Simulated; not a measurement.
## Worked example: the barrier

An elementary step of C$_{2}$H$_{10}$OSi, singlet (CH₆OSi ([CH3][O][SiH3]) + CH₄ → C₂H₈OSi (CO[SiH2]C) + H₂; bonds formed: Si1–C8, H2–H7; bonds broken: Si1–H2, H7–C8). “Start” is the structure reached by relaxing down from the saddle towards the reactants; PBE0-D4/def2-TZVP structures. The saddle:

Si1  (-0.452, 0.500, 0.030)
H2  (1.100, -0.249, 0.144)
O3  (-1.034, -0.837, 0.803)
C4  (-0.369, -1.616, 1.765)
H5  (-1.733, 0.788, -0.674)
H6  (-0.010, 1.633, 0.875)
H7  (0.966, 0.302, -0.752)
C8  (0.491, 1.123, -1.815)
H9  (0.680, -1.789, 1.495)
H10  (-0.875, -2.581, 1.835)
H11  (-0.396, -1.134, 2.747)
H12  (-0.002, 0.527, -2.584)
H13  (1.557, 1.203, -2.066)
H14  (0.075, 2.131, -1.800)
(Å)

Computed with an electronic-structure code (basis: def2-TZVPP and def2-QZVPP); correlated methods freeze the cores.

Energies in eV:

| quantity | saddle | start |
| --- | --- | --- |
| Hartree–Fock, triple zeta (X = 3) | -12117.39176 | -12121.47841 |
| Hartree–Fock, quadruple zeta (X = 4) | -12117.87402 | -12121.95778 |
| MP2 correlation, X = 3 | -21.20439 | -20.24153 |
| MP2 correlation, X = 4 | -22.64871 | -21.66000 |
| CCSD(T) correlation, X = 3 | -23.39866 | -22.49803 |

**Question.** Work out the barrier at the basis limit: extrapolate Hartree–Fock as E(X) = E∞ + A exp(−7.88 √X) and the MP2 correlation as E(X) = E∞ + B X^−2.97 (the exponents that Neese and Valeev fitted for def2-TZVPP and QZVPP), then add CCSD(T) − MP2 in triple zeta.

**Answer.** Each step is linear, so take the differences first (saddle − start): Hartree–Fock 4.08665 (X = 3) and 4.08376 (X = 4); MP2 correlation -0.96286 and -0.98871; CCSD(T) correlation -0.90063.
Two points give E∞ = E(4) + w [E(4) − E(3)], with w = 1/(exp(7.88 (2 − √3)) − 1) = 0.1377 for Hartree–Fock and w = 1/((4/3)^2.97 − 1) = 0.7407 for the correlation.
Hartree–Fock: 4.08376 + 0.1377 × (-0.00289) = 4.0834 eV.
MP2 correlation: -0.98871 + 0.7407 × (-0.02585) = -1.0079 eV.
CCSD(T) − MP2: -0.90063 − (-0.96286) = 0.0622 eV.
Sum: 4.0834 + (-1.0079) + 0.0622 = 3.1377 eV, or 72.36 kcal/mol. Plain CCSD(T) in triple zeta gives 3.1860 eV, so the larger basis shifts the result by -0.0483 eV.

T1 diagnostic: at most 0.012.

Labels in which every atom is bracketed show which atoms are joined, not bond orders.

For scale, one of the runs: CCSD(T)/def2-TZVPP, 275 basis functions, launched by `dft run in.yaml --threads 8 --pin off --events-out ev --progress --plain --max-ram 19148MiB`. Hardware: 8 CPU threads of an Intel Xeon 6975P-C, shared host. Wall time 27 s; peak host memory 8.3 GiB.
